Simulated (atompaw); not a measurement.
## Building the PAW (atompaw) potential for antimony (PBE, scalar-relativistic).

The input file (atompaw 4.2.0.5):

```
Sb 51
GGA-PBE scalarrelativistic loggrid 1500 logderivrange -5 5 251
5 5 4 0 0 0
5 1 2
0 0 0
c
c
c
c
v
c
c
c
v
c
v
2
2.35 2.30 1.85 2.20
y
2.65
n
y
3.8
n
y
-2.25
n
custom rrkj gramschmidtortho besselshape
3 0.5 troulliermartins
2.35
2.35
2.35
2.35
2.35
2.35
PWSCFOUT
UPFDX 0.0125d0 UPFXMIN -7.d0 UPFZMESH 51.d0
END
```

Command:

```bash
atompaw < Sb.input > Sb.log
```

The program printed (summary file):

```
[... start of the log left out ...]
   Valence                  :     -474.92062135409861

 PAW parameters:
       lmax =            2
         rc =    2.3700343467884282
        irc =         1096
   rc_shape =    2.3088994055707439
    rc_vloc =    1.8570511588401548
    rc_core =    2.2104918411463004
   Vloc: Norm-conserving Troullier-Martins with l= 3;e=   5.0000E-01
   Projector type: RRKJ pseudization + Gram-Schmidt ortho.
   Bessel compensation charge shape zeroed at   2.3089E+00

 Number of basis functions     6
 No.   n  nodes  l      Energy         Cp coeff         Occ
  1    5    4    0   -0.1516941E+01  0.1000000E+01  0.2000000E+01
  2  999    5    0    0.2650000E+01  0.6539143E-01  0.0000000E+00
  3    5    3    1   -0.8814908E+00  0.1000000E+01  0.2000000E+01
  4  999    4    1    0.3800000E+01  0.1076701E+00  0.0000000E+00
  5    4    1    2   -0.3087471E+01  0.1000000E+01  0.1000000E+02
  6  999    2    2   -0.2250000E+01  0.1608060E+01  0.0000000E+00

 Eigenvalues of overlap operator (in the basis of projectors):
    1       -1.03589017E+05
    2       -6.94460286E-02
    3        6.38250588E-02
    4        9.51927569E-01
    5        4.77314111E+00
    6        3.56813529E+02

The overlap operator has at least one negative eigenvalue!
It might be not positive definite...
Program is stopping.
This probably means that your projectors are too similar
or that your PAW basis is incomplete.
Advice: try to change your input parameters (f.i. : reference energies).
```

The run stopped because the overlap operator built from these waves and projectors is not positive definite.

The run took about 1.7 s on one core of a shared server CPU.
